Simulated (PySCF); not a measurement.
PySCF input file for Si(H)(F)(Cl)(OMe) (CH₄ClFOSi), SMILES CO[SiH](F)Cl, CAM-B3LYP/def2-TZVP. Coordinates come from a B3LYP-D3(BJ)/def2-SVP optimisation. This is a generated structure with no PubChem entry under its InChIKey; it may be hypothetical. Other conformers were not sampled.

```python
import numpy as np
from pyscf import gto, scf, dft, lo
from pyscf.data import radii
from pyscf.prop.polarizability import rks as pol

mol = gto.M(
    atom='''
    Si    0.07541670    0.15131997    0.45000850
    F    -0.00778343    1.73881760    0.14206936
    Cl    1.85955240   -0.56373966   -0.25226645
    O    -1.11411985   -0.62645563   -0.36245986
    C    -2.50348823   -0.37066718   -0.26218802
    H    -0.01426277   -0.01386024    1.91335598
    H    -2.74715723    0.65536883   -0.58667151
    H    -2.87025215   -0.51007036    0.77086022
    H    -3.03261331   -1.08005400   -0.91495128
    ''',
    basis='def2-TZVP',
    charge=0,
    spin=0,
    max_memory=1600,
    verbose=4,
)
mf = dft.RKS(mol, xc='cam-b3lyp').density_fit(auxbasis='def2-universal-jkfit')
mf.grids.level = 3
mf.conv_tol = 1e-10
mf.max_cycle = 100
mf.kernel()
mf.analyze()

dm = mf.make_rdm1()
dma, dmb = (dm[0], dm[1]) if dm.ndim == 3 else (dm / 2, dm / 2)
S, Zs, sl = mol.intor('int1e_ovlp'), mol.atom_charges(), mol.aoslice_by_atom()[:, 2:]
def atom_sum(d, blocks=sl):
    return np.array([d[p0:p1].sum() for p0, p1 in blocks])
pop = {'Mulliken': (atom_sum(np.diag(dma @ S)), atom_sum(np.diag(dmb @ S)))}
for name, c in (('lowdin', lo.orth_ao(mol, 'lowdin', pre_orth_ao=None)), ('meta_lowdin', lo.orth_ao(mol, 'meta_lowdin'))):
    c = S @ c
    pop[name] = (atom_sum(np.diag(c.T @ dma @ c)), atom_sum(np.diag(c.T @ dmb @ c)))
orbo = mf.mo_coeff[:, mf.mo_occ > 0]
c = S @ lo.vec_lowdin(lo.iao.iao(mol, orbo), S)
ref = lo.iao.reference_mol(mol).aoslice_by_atom()[:, 2:]
pop['IAO'] = (atom_sum(np.diag(c.T @ dma @ c), ref), atom_sum(np.diag(c.T @ dmb @ c), ref))
for name, (a, b) in pop.items():
    print(name, 'charges', (Zs - a - b).round(4), 'spin', (a - b).round(4))
PS, RS = (dma + dmb) @ S, (dma - dmb) @ S
mayer = np.array([[(PS[a:b, c:d] * PS[c:d, a:b].T + RS[a:b, c:d] * RS[c:d, a:b].T).sum() for c, d in sl] for a, b in sl])
c = S @ lo.orth_ao(mol, 'lowdin', pre_orth_ao=None)
wa, wb = c.T @ dma @ c, c.T @ dmb @ c
wiberg = np.array([[2 * (wa[a:b, e:f]**2 + wb[a:b, e:f]**2).sum() for e, f in sl] for a, b in sl])
for i in range(mol.natm):
    for j in range(i):
        if max(mayer[i, j], wiberg[i, j]) > 0.1:
            print(f'bond order {mol.atom_symbol(j)}{j + 1}-{mol.atom_symbol(i)}{i + 1}: Mayer {mayer[i, j]:.3f}, Wiberg (Lowdin) {wiberg[i, j]:.3f}')
# multipoles about the centre of nuclear charge
Zn = np.array([gto.charge(mol.atom_pure_symbol(i)) for i in range(mol.natm)])
O = Zn @ mol.atom_coords() / Zn.sum()
R = mol.atom_coords() - O
with mol.with_common_orig(O):
    r, rr = mol.intor('int1e_r'), mol.intor('int1e_rr').reshape(3, 3, mol.nao, mol.nao)
dip = (Zs @ R - np.einsum('xij,ij->x', r, dma + dmb)) * 2.541746473
q2 = np.einsum('a,ax,ay->xy', Zs, R, R) - np.einsum('xyij,ij->xy', rr, dma + dmb)
quad = (1.5 * q2 - 0.5 * np.trace(q2) * np.eye(3)) * 1.3450342
print('dipole / D', dip.round(4), 'traceless quadrupole (Buckingham) / D A', quad.round(4))
# charges fitted to the electrostatic potential on shells of 1.4 to 2.0 van der Waals radii
rv = radii.VDW[Zn]
leb = dft.LebedevGrid.MakeAngularGrid(50)[:, :3]
pts = np.vstack([p for s in (1.4, 1.6, 1.8, 2.0) for i in range(mol.natm) for p in [mol.atom_coord(i) + s * rv[i] * leb]
                 for p in [p[(np.linalg.norm(p[:, None] - mol.atom_coords(), axis=2) >= s * rv - 1e-6).all(1)]]])
A = 1 / np.linalg.norm(pts[:, None] - mol.atom_coords(), axis=2)
V = A @ Zs - np.hstack([np.einsum('gij,ij->g', mol.intor('int1e_grids', grids=p), dma + dmb) for p in np.array_split(pts, 40)])
n = mol.natm
esp = np.linalg.solve(np.block([[A.T @ A, np.ones((n, 1))], [np.ones((1, n)), np.zeros((1, 1))]]), np.r_[A.T @ V, mol.charge])[:n]
print('ESP charges', esp.round(4))
p = pol.Polarizability(mf)
p.max_cycle_cphf = 60
try:
    alpha = p.polarizability()
except RuntimeError as err:
    print('polarisability failed:', err)
```

Output:

```
[...]
MO #104 energy= 1.9499679802374    occ= 0
MO #105 energy= 1.95746015455058   occ= 0
MO #106 energy= 1.97722068642687   occ= 0
MO #107 energy= 2.02822764324083   occ= 0
MO #108 energy= 2.05634937518598   occ= 0
MO #109 energy= 2.09657073993138   occ= 0
MO #110 energy= 2.12565785565119   occ= 0
MO #111 energy= 2.14109258843401   occ= 0
MO #112 energy= 2.14782927290494   occ= 0
MO #113 energy= 2.15975836026757   occ= 0
MO #114 energy= 2.18896374180014   occ= 0
MO #115 energy= 2.2298107158764    occ= 0
MO #116 energy= 2.24887115855198   occ= 0
MO #117 energy= 2.2828179586902    occ= 0
MO #118 energy= 2.30381406454499   occ= 0
MO #119 energy= 2.31817293740907   occ= 0
MO #120 energy= 2.33385142112099   occ= 0
MO #121 energy= 2.34859980950947   occ= 0
MO #122 energy= 2.3692474698055    occ= 0
MO #123 energy= 2.41352727325165   occ= 0
MO #124 energy= 2.45514193046693   occ= 0
MO #125 energy= 2.48904430349696   occ= 0
MO #126 energy= 2.55412159176598   occ= 0
MO #127 energy= 2.5775571486688    occ= 0
MO #128 energy= 2.59174221056172   occ= 0
MO #129 energy= 2.59770356277446   occ= 0
MO #130 energy= 2.62059095353467   occ= 0
MO #131 energy= 2.62586891422774   occ= 0
MO #132 energy= 2.65880992618236   occ= 0
MO #133 energy= 2.72126141860744   occ= 0
MO #134 energy= 2.77475702825433   occ= 0
MO #135 energy= 2.83523944366001   occ= 0
MO #136 energy= 2.91971114526895   occ= 0
MO #137 energy= 2.96945173203669   occ= 0
MO #138 energy= 3.02489152390909   occ= 0
MO #139 energy= 3.10620434517829   occ= 0
MO #140 energy= 3.18100772518611   occ= 0
MO #141 energy= 3.24291844849669   occ= 0
MO #142 energy= 3.3522776573064    occ= 0
MO #143 energy= 3.36245442419681   occ= 0
MO #144 energy= 3.38438289751657   occ= 0
MO #145 energy= 3.45750026498757   occ= 0
MO #146 energy= 3.48405286655637   occ= 0
MO #147 energy= 3.49923503844204   occ= 0
MO #148 energy= 3.57015722832126   occ= 0
MO #149 energy= 3.6114704710436    occ= 0
MO #150 energy= 3.64581319816076   occ= 0
MO #151 energy= 3.74709997175863   occ= 0
MO #152 energy= 4.08526830027338   occ= 0
MO #153 energy= 4.18854277968008   occ= 0
MO #154 energy= 4.25009132211031   occ= 0
MO #155 energy= 4.3745149898628    occ= 0
MO #156 energy= 4.55328046502092   occ= 0
MO #157 energy= 5.23931068393052   occ= 0
MO #158 energy= 5.25043253173501   occ= 0
MO #159 energy= 5.38857413120334   occ= 0
MO #160 energy= 5.42448386057672   occ= 0
MO #161 energy= 5.80673131322415   occ= 0
MO #162 energy= 5.85240224762195   occ= 0
MO #163 energy= 6.02472888561903   occ= 0
MO #164 energy= 6.22826495803822   occ= 0
MO #165 energy= 6.32444700939916   occ= 0
MO #166 energy= 6.55977274903137   occ= 0
MO #167 energy= 6.58904528331069   occ= 0
MO #168 energy= 6.64914541613503   occ= 0
MO #169 energy= 6.81636314689808   occ= 0
MO #170 energy= 6.93319498379183   occ= 0
MO #171 energy= 6.93616527794685   occ= 0
MO #172 energy= 6.9505527496341    occ= 0
MO #173 energy= 6.96850485972307   occ= 0
MO #174 energy= 6.98695838863987   occ= 0
MO #175 energy= 6.99930826048841   occ= 0
MO #176 energy= 7.06744455731599   occ= 0
MO #177 energy= 7.15714972987493   occ= 0
MO #178 energy= 7.29848824794043   occ= 0
MO #179 energy= 8.38297611056523   occ= 0
MO #180 energy= 8.39032486976749   occ= 0
MO #181 energy= 8.62888716981381   occ= 0
MO #182 energy= 8.64585798086282   occ= 0
MO #183 energy= 8.80925194946761   occ= 0
MO #184 energy= 10.7795561646352   occ= 0
MO #185 energy= 10.7923424617246   occ= 0
MO #186 energy= 10.9642666195099   occ= 0
MO #187 energy= 11.594621253485    occ= 0
MO #188 energy= 22.3065331045526   occ= 0
MO #189 energy= 24.908462801563    occ= 0
MO #190 energy= 43.7809094875586   occ= 0
MO #191 energy= 56.9025068831098   occ= 0
 ** Mulliken pop on meta-lowdin orthogonal AOs  **
 ** Mulliken pop  **
pop of  0 Si 1s           1.99999
pop of  0 Si 2s           1.99964
pop of  0 Si 3s           0.87230
pop of  0 Si 4s           0.01071
pop of  0 Si 5s           0.00050
pop of  0 Si 2px          1.99985
pop of  0 Si 2py          1.99985
pop of  0 Si 2pz          1.99986
pop of  0 Si 3px          0.51676
pop of  0 Si 3py          0.43706
pop of  0 Si 3pz          0.72828
pop of  0 Si 4px          0.01396
pop of  0 Si 4py          0.01413
pop of  0 Si 4pz          0.01604
pop of  0 Si 5px          0.00153
pop of  0 Si 5py          0.00269
pop of  0 Si 5pz          0.00113
pop of  0 Si 6px          0.00014
pop of  0 Si 6py          0.00021
pop of  0 Si 6pz          0.00013
pop of  0 Si 3dxy         0.01688
pop of  0 Si 3dyz         0.01173
pop of  0 Si 3dz^2        0.01757
pop of  0 Si 3dxz         0.01231
pop of  0 Si 3dx2-y2      0.01340
pop of  0 Si 4dxy         0.00351
pop of  0 Si 4dyz         0.00189
pop of  0 Si 4dz^2        0.00518
pop of  0 Si 4dxz         0.00183
pop of  0 Si 4dx2-y2      0.00521
pop of  0 Si 4f-3         0.00133
pop of  0 Si 4f-2         0.00012
pop of  0 Si 4f-1         0.00067
pop of  0 Si 4f+0         0.00166
pop of  0 Si 4f+1         0.00099
pop of  0 Si 4f+2         0.00068
pop of  0 Si 4f+3         0.00222
pop of  1 F 1s            1.99996
pop of  1 F 2s            1.84404
pop of  1 F 3s            0.00279
pop of  1 F 4s            0.00051
pop of  1 F 5s            0.00008
pop of  1 F 2px           1.91981
pop of  1 F 2py           1.79466
pop of  1 F 2pz           1.92503
pop of  1 F 3px           0.00219
pop of  1 F 3py           0.00053
pop of  1 F 3pz           0.00245
pop of  1 F 4px           0.00016
pop of  1 F 4py           0.00143
pop of  1 F 4pz           0.00018
pop of  1 F 3dxy          0.00195
pop of  1 F 3dyz          0.00215
pop of  1 F 3dz^2         0.00121
pop of  1 F 3dxz          0.00010
pop of  1 F 3dx2-y2       0.00342
pop of  1 F 4dxy          0.00032
pop of  1 F 4dyz          0.00035
pop of  1 F 4dz^2         0.00022
pop of  1 F 4dxz          0.00002
pop of  1 F 4dx2-y2       0.00062
pop of  1 F 4f-3          0.00010
pop of  1 F 4f-2          0.00001
pop of  1 F 4f-1          0.00006
pop of  1 F 4f+0          0.00003
pop of  1 F 4f+1          0.00000
pop of  1 F 4f+2          0.00005
pop of  1 F 4f+3          0.00006
pop of  2 Cl 1s           1.99999
pop of  2 Cl 2s           1.99969
pop of  2 Cl 3s           1.84832
pop of  2 Cl 4s           0.00132
pop of  2 Cl 5s           0.00020
pop of  2 Cl 2px          1.99990
pop of  2 Cl 2py          1.99991
pop of  2 Cl 2pz          1.99991
pop of  2 Cl 3px          1.64201
pop of  2 Cl 3py          1.87119
pop of  2 Cl 3pz          1.88258
pop of  2 Cl 4px          0.00226
pop of  2 Cl 4py          0.00112
pop of  2 Cl 4pz          0.00175
pop of  2 Cl 5px          0.00051
pop of  2 Cl 5py          0.00016
pop of  2 Cl 5pz          0.00016
pop of  2 Cl 6px          0.00015
pop of  2 Cl 6py          0.00010
pop of  2 Cl 6pz          0.00013
pop of  2 Cl 3dxy         0.00629
pop of  2 Cl 3dyz         0.00151
pop of  2 Cl 3dz^2        0.00293
pop of  2 Cl 3dxz         0.00594
pop of  2 Cl 3dx2-y2      0.00657
pop of  2 Cl 4dxy         0.00037
pop of  2 Cl 4dyz         0.00014
pop of  2 Cl 4dz^2        0.00023
pop of  2 Cl 4dxz         0.00045
pop of  2 Cl 4dx2-y2      0.00042
pop of  2 Cl 4f-3         0.00055
pop of  2 Cl 4f-2         0.00030
pop of  2 Cl 4f-1         0.00005
pop of  2 Cl 4f+0         0.00025
pop of  2 Cl 4f+1         0.00029
pop of  2 Cl 4f+2         0.00033
pop of  2 Cl 4f+3         0.00036
pop of  3 O 1s            1.99995
pop of  3 O 2s            1.60070
pop of  3 O 3s            0.00316
pop of  3 O 4s            0.00100
pop of  3 O 5s            0.00011
pop of  3 O 2px           1.35823
pop of  3 O 2py           1.80744
pop of  3 O 2pz           1.81937
pop of  3 O 3px           0.00305
pop of  3 O 3py           0.00467
pop of  3 O 3pz           0.00552
pop of  3 O 4px           0.00081
pop of  3 O 4py           0.00089
pop of  3 O 4pz           0.00085
pop of  3 O 3dxy          0.00212
pop of  3 O 3dyz          0.00303
pop of  3 O 3dz^2         0.00205
pop of  3 O 3dxz          0.00183
pop of  3 O 3dx2-y2       0.00177
pop of  3 O 4dxy          0.00026
pop of  3 O 4dyz          0.00040
pop of  3 O 4dz^2         0.00024
pop of  3 O 4dxz          0.00029
pop of  3 O 4dx2-y2       0.00017
pop of  3 O 4f-3          0.00027
pop of  3 O 4f-2          0.00014
pop of  3 O 4f-1          0.00005
pop of  3 O 4f+0          0.00014
pop of  3 O 4f+1          0.00022
pop of  3 O 4f+2          0.00017
pop of  3 O 4f+3          0.00026
pop of  4 C 1s            1.99989
pop of  4 C 2s            1.00937
pop of  4 C 3s            0.00312
pop of  4 C 4s            0.00108
pop of  4 C 5s            0.00009
pop of  4 C 2px           0.77837
pop of  4 C 2py           1.13992
pop of  4 C 2pz           1.14360
pop of  4 C 3px           0.00576
pop of  4 C 3py           0.00375
pop of  4 C 3pz           0.00364
pop of  4 C 4px           0.00070
pop of  4 C 4py           0.00028
pop of  4 C 4pz           0.00025
pop of  4 C 3dxy          0.00255
pop of  4 C 3dyz          0.00084
pop of  4 C 3dz^2         0.00200
pop of  4 C 3dxz          0.00270
pop of  4 C 3dx2-y2       0.00272
pop of  4 C 4dxy          0.00018
pop of  4 C 4dyz          0.00015
pop of  4 C 4dz^2         0.00015
pop of  4 C 4dxz          0.00016
pop of  4 C 4dx2-y2       0.00010
pop of  4 C 4f-3          0.00027
pop of  4 C 4f-2          0.00010
pop of  4 C 4f-1          0.00018
pop of  4 C 4f+0          0.00055
pop of  4 C 4f+1          0.00046
pop of  4 C 4f+2          0.00021
pop of  4 C 4f+3          0.00051
pop of  5 H 1s            1.11595
pop of  5 H 2s            0.00437
pop of  5 H 3s            0.00150
pop of  5 H 2px           0.00030
pop of  5 H 2py           0.00031
pop of  5 H 2pz           0.00595
pop of  6 H 1s            0.87917
pop of  6 H 2s            0.00444
pop of  6 H 3s            0.00262
pop of  6 H 2px           0.00017
pop of  6 H 2py           0.00084
pop of  6 H 2pz           0.00017
pop of  7 H 1s            0.88740
pop of  7 H 2s            0.00411
pop of  7 H 3s            0.00250
pop of  7 H 2px           0.00023
pop of  7 H 2py           0.00009
pop of  7 H 2pz           0.00084
pop of  8 H 1s            0.86289
pop of  8 H 2s            0.00484
pop of  8 H 3s            0.00268
pop of  8 H 2px           0.00022
pop of  8 H 2py           0.00042
pop of  8 H 2pz           0.00036
 [note: PySCF takes these on meta-Lowdin orbitals]
 ** Mulliken atomic charges  **
charge of    0Si =      1.28805
charge of    1F =     -0.50453
charge of    2Cl =     -0.27835
charge of    3O =     -0.61914
charge of    4C =     -0.10366
charge of    5H =     -0.12838
charge of    6H =      0.11259
charge of    7H =      0.10483
charge of    8H =      0.12858
Dipole moment(X, Y, Z, Debye): -2.10431, -0.49136,  0.92589
Mulliken charges [ 0.7109 -0.3152 -0.2064 -0.3367 -0.1956 -0.0454  0.1332  0.1206  0.1347] spin [0. 0. 0. 0. 0. 0. 0. 0. 0.]
lowdin charges [-0.2552 -0.0034  0.2564  0.0653 -0.3497 -0.0467  0.111   0.1072  0.1151] spin [0. 0. 0. 0. 0. 0. 0. 0. 0.]
meta_lowdin charges [ 1.2881 -0.5045 -0.2784 -0.6191 -0.1037 -0.1284  0.1126  0.1048  0.1286] spin [0. 0. 0. 0. 0. 0. 0. 0. 0.]
IAO charges [ 1.4277 -0.5389 -0.3064 -0.6552 -0.1856 -0.1706  0.1396  0.1312  0.1583] spin [0. 0. 0. 0. 0. 0. 0. 0. 0.]
bond order Si1-F2: Mayer 1.096, Wiberg (Lowdin) 1.704
bond order Si1-Cl3: Mayer 1.221, Wiberg (Lowdin) 1.863
bond order Si1-O4: Mayer 1.223, Wiberg (Lowdin) 1.615
bond order Si1-C5: Mayer 0.036, Wiberg (Lowdin) 0.196
bond order O4-C5: Mayer 0.917, Wiberg (Lowdin) 1.492
bond order Si1-H6: Mayer 0.946, Wiberg (Lowdin) 0.927
bond order C5-H7: Mayer 0.970, Wiberg (Lowdin) 0.939
bond order C5-H8: Mayer 0.973, Wiberg (Lowdin) 0.939
bond order C5-H9: Mayer 0.971, Wiberg (Lowdin) 0.940
dipole / D [-2.1043 -0.4914  0.9259] traceless quadrupole (Buckingham) / D A [[ 6.2001  0.5636  0.3411]
 [ 0.5636 -6.1502 -0.5714]
 [ 0.3411 -0.5714 -0.0499]]
ESP charges [ 0.3978 -0.2035 -0.1114 -0.2514 -0.178  -0.0084  0.13    0.1118  0.1132]
Isotropic polarizability 49.5883505021
Polarizability anisotropy 16.1352603186
```

The run converged.
